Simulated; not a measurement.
## Molecular dynamics of AlBrFH$_{2}$N

input.yaml

```yaml
crystal:
  periodic: [false, false, false]
  atoms:
    - { symbol: "N", position_ang: [-0.283598, 0.993458, -0.021856] }
    - { symbol: Al, position_ang: [0.279248, -0.674322, 0.048576] }
    - { symbol: F, position_ang: [1.731029, -1.099582, 0.731684] }
    - { symbol: Br, position_ang: [-0.872519, -2.409653, -0.777943] }
    - { symbol: H, position_ang: [-0.788331, 1.469786, 0.716025] }
    - { symbol: H, position_ang: [-0.023827, 1.656213, -0.742585] }
basis:
  gaussian: { orbitals: def2-SVP }
hamiltonian:
  xc: pbe0
  dispersion: d4
md:
  timestep: 0.5
  n_steps: 200
  ensemble: nve
  temperature: 300.0
  initial_velocities: maxwell_boltzmann
  seed: 8217
```

Command:

```bash
$ dft run input.yaml --threads 2 --pin off --max-ram 3072MiB --backend cpu --events-out ev --progress --plain --runs-dir out
```

It starts at the highest image of a converged band, a first-order saddle point between two minima.

Output, in part (step lines, the closing report, with atoms numbered from 0):

```
md step     0: t =     0.00 fs  T =   300.0 K  F+E_penalty+E_count = -80858.04317102 eV  E_kin = 0.155112 eV  conserved = -80857.88805902 eV  (25 SCF iters)
md step     1: t =     0.50 fs  T =   281.5 K  F+E_penalty+E_count = -80858.03345357 eV  E_kin = 0.145542 eV  conserved = -80857.88791139 eV  (29 SCF iters)
md step     2: t =     1.00 fs  T =   234.8 K  F+E_penalty+E_count = -80858.00863363 eV  E_kin = 0.121425 eV  conserved = -80857.88720908 eV  (29 SCF iters)
md step     3: t =     1.50 fs  T =   181.2 K  F+E_penalty+E_count = -80857.97998146 eV  E_kin = 0.093705 eV  conserved = -80857.88627603 eV  (29 SCF iters)
md step     4: t =     2.00 fs  T =   147.3 K  F+E_penalty+E_count = -80857.96188134 eV  E_kin = 0.076167 eV  conserved = -80857.88571412 eV  (24 SCF iters)
md step     5: t =     2.50 fs  T =   148.8 K  F+E_penalty+E_count = -80857.96286442 eV  E_kin = 0.076937 eV  conserved = -80857.88592783 eV  (23 SCF iters)
md step     6: t =     3.00 fs  T =   179.8 K  F+E_penalty+E_count = -80857.97972283 eV  E_kin = 0.092985 eV  conserved = -80857.88673761 eV  (29 SCF iters)
md step     7: t =     3.50 fs  T =   217.6 K  F+E_penalty+E_count = -80858.00009261 eV  E_kin = 0.112528 eV  conserved = -80857.88756467 eV  (29 SCF iters)
[... lines left out ...]
Total energy: -80857.96403894 eV, -2971.4753709345 hartree
Atom 0 at    -0.315458     0.955982    -0.060938 Å, force     0.565317     1.409704    -0.543473 eV/Å
Atom 1 at     0.317449    -0.672215     0.099280 Å, force    -0.900899    -0.701995    -0.418667 eV/Å
Atom 2 at     1.750829    -1.072494     0.806624 Å, force     0.317937    -0.069554     0.081812 eV/Å
Atom 3 at    -0.884949    -2.409380    -0.804641 Å, force     0.438835     0.440403     0.355791 eV/Å
Atom 4 at     0.230946     1.624770    -0.671021 Å, force    -1.039788    -0.778034     1.184587 eV/Å
Atom 5 at    -1.010788     1.433426     0.534250 Å, force     0.618598    -0.300525    -0.660051 eV/Å
Dipole moment:    -0.101850     0.589493     0.025851 e Å
```

The steps, from the saved trajectory:

| time (fs) | T (K) | potential energy less start (eV) | conserved less start (meV/atom) |
| --- | --- | --- | --- |
| 0 | 300 | 0.000 | 0.00 |
| 3 | 180 | 0.063 | 0.22 |
| 6 | 99 | 0.106 | 0.31 |
| 9 | 212 | 0.046 | 0.02 |
| 12 | 128 | 0.091 | 0.25 |
| 15 | 112 | 0.099 | 0.30 |
| 18 | 251 | 0.026 | 0.04 |
| 21 | 198 | 0.055 | 0.27 |
| 24 | 186 | 0.061 | 0.26 |
| 27 | 243 | 0.030 | 0.08 |
| 30 | 185 | 0.061 | 0.32 |
| 33 | 254 | 0.025 | 0.22 |
| 36 | 352 | -0.026 | 0.11 |
| 39 | 362 | -0.030 | 0.36 |
| 42 | 529 | -0.117 | 0.16 |
| 45 | 621 | -0.165 | 0.16 |
| 48 | 666 | -0.187 | 0.35 |
| 51 | 740 | -0.227 | 0.12 |
| 54 | 710 | -0.211 | 0.19 |
| 57 | 713 | -0.212 | 0.30 |
| 60 | 703 | -0.208 | 0.10 |
| 63 | 596 | -0.151 | 0.24 |
| 66 | 573 | -0.140 | 0.23 |
| 69 | 457 | -0.081 | 0.10 |
| 72 | 253 | 0.026 | 0.30 |
| 75 | 272 | 0.015 | 0.20 |
| 78 | 281 | 0.010 | 0.08 |
| 81 | 164 | 0.072 | 0.32 |
| 84 | 261 | 0.021 | 0.15 |
| 87 | 288 | 0.007 | 0.06 |
| 90 | 126 | 0.092 | 0.33 |
| 93 | 172 | 0.067 | 0.13 |
| 96 | 202 | 0.051 | 0.08 |
| 99 | 114 | 0.098 | 0.32 |

The run went to its last step. The conserved energy stayed within 0.4 meV per atom of its start (net change 0.24 meV per atom), so the integration is sound. A run of 0.1 ps of so small a system gives no equilibrium averages. The orbitals stay closed-shell, which can raise the energy where a bond breaks towards radicals; this wasn't checked here.

The same pairs are bonded in the first frame and the last. Pairs count as bonded within 1.25 times the sum of covalent radii (0.12 Å more for H–H).

Last frame:

```xyz
6
Properties=species:S:1:pos:R:3
N -0.316 0.956 -0.061
Al 0.317 -0.672 0.099
F 1.751 -1.073 0.807
Br -0.885 -2.409 -0.805
H 0.231 1.625 -0.671
H -1.011 1.433 0.534
```

Run time: 4.1 min on 2 threads of AMD EPYC 9R14 (Zen 4), with other jobs on the host, peak memory 0.2 GiB.
